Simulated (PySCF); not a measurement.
## Electronic absorption of C5H9FO

Species: C5H9FO.
Atom-mapped SMILES: `[F:1][CH2:2][CH2:3][CH:4]1[CH2:5][O:6][CH2:7]1` (hydrogens: H8, H9 on C2; H10, H11 on C3; H12 on C4; H13, H14 on C5; H15, H16 on C7)

Cartesian coordinates in Å at the GFN2-xTB level; atoms count from 1:
```xyz
16
C5H9FO angstrom
F      2.3392   -0.6565    1.2419
C      2.0594    0.0756    0.1127
C      0.7928   -0.4455   -0.5522
C     -0.4310   -0.2429    0.3303
C     -1.7749   -0.6667   -0.2770
O     -2.2672    0.6733   -0.2207
C     -1.0501    1.1625    0.3465
H      2.9277   -0.0255   -0.5462
H      1.9486    1.1157    0.4353
H      0.6620    0.0714   -1.5042
H      0.9137   -1.5128   -0.7514
H     -0.2429   -0.6545    1.3223
H     -2.3798   -1.3471    0.3278
H     -1.7239   -1.0373   -1.3051
H     -0.5685    1.8979   -0.3060
H     -1.2128    1.6015    1.3347
```

Computed with PySCF 2.14.0, density-fitted response routines, TDDFT CAM-B3LYP/def2-SVPD, vertical, gas phase, core orbitals frozen in the response.

| state | E (eV) | E (kJ/mol) | λ (nm) | f | main configurations (H = HOMO, L = LUMO) |
| --- | --- | --- | --- | --- | --- |
| S1 | 6.94 | 669 | 178.7 | 0.0027 | H→L+1 (41%), H→L+3 (19%), H→L+2 (15%) |
| S2 | 7.41 | 714 | 167.4 | 0.023 | H→L (61%), H→L+4 (18%), H→L+3 (15%) |
| S3 | 7.68 | 741 | 161.4 | 0.0006 | H→L+1 (46%), H→L+2 (20%), H→L+3 (17%) |
| S4 | 7.83 | 756 | 158.3 | 0.0037 | H→L+2 (46%), H→L+3 (33%), H→L+6 (11%) |
| S5 | 8.49 | 819 | 146.0 | 0.017 | H-1→L+1 (39%), H-1→L (24%), H-1→L+2 (12%) |
| S6 | 8.68 | 838 | 142.8 | 0.0070 | H-1→L (34%), H→L+4 (17%), H-1→L+3 (8%) |
| S7 | 8.74 | 843 | 141.9 | 0.0006 | H-1→L (23%), H→L+5 (14%), H→L+7 (14%) |
| S8 | 8.88 | 857 | 139.6 | 0.0060 | H→L+4 (26%), H→L+7 (19%), H→L+6 (13%) |

Triplets (Tamm–Dancoff): T1 6.62 eV, H→L+1 (30%), H→L+3 (26%), H→L+4 (18%); T2 7.17 eV, H→L (63%), H→L+4 (12%), H→L+1 (9%); T3 7.53 eV, H→L+1 (45%), H→L+2 (21%), H→L+3 (12%).

The lowest singlet comes at 179 nm (669 kJ/mol) in the vacuum ultraviolet; it is very weak; its leading configuration is HOMO→LUMO+1 (41%). The most intense listed level is S2 at 7.41 eV (167 nm, f = 0.023), 0.47 eV above S1. Löwdin shares by element: HOMO oxygen 57%, carbon 20% or more, hydrogen 5% or more (atoms not listed hold the other 18%); LUMO carbon 40% or more, hydrogen 8% or more (atoms not listed hold the other 52%). The oscillator strengths of these states sum to 0.061; summed over the whole spectrum of an exact calculation they would give the number of electrons, 56 (Thomas–Reiche–Kuhn). Of the 8 states listed, 2 reach f = 0.01 and none stays under 0.0005. Orbital energies (eV): HOMO-3 -11.14, HOMO-2 -10.60, HOMO-1 -10.15, HOMO -8.78, LUMO 1.28, LUMO+1 1.67, LUMO+2 1.82. Only the lowest 8 singlets were computed, as vertical energies without vibronic structure.

One conformer stands for the species.

Without π bonds the low states are Rydberg-like; a valence basis with one diffuse set may place them up to an eV too high.

Run time: the TDDFT CAM-B3LYP/def2-SVPD run behind this (16 atoms in its input) needed 51 s of wall time on one thread of Arm Neoverse V2, with a peak memory of 0.98 GiB. The host was shared with other jobs.
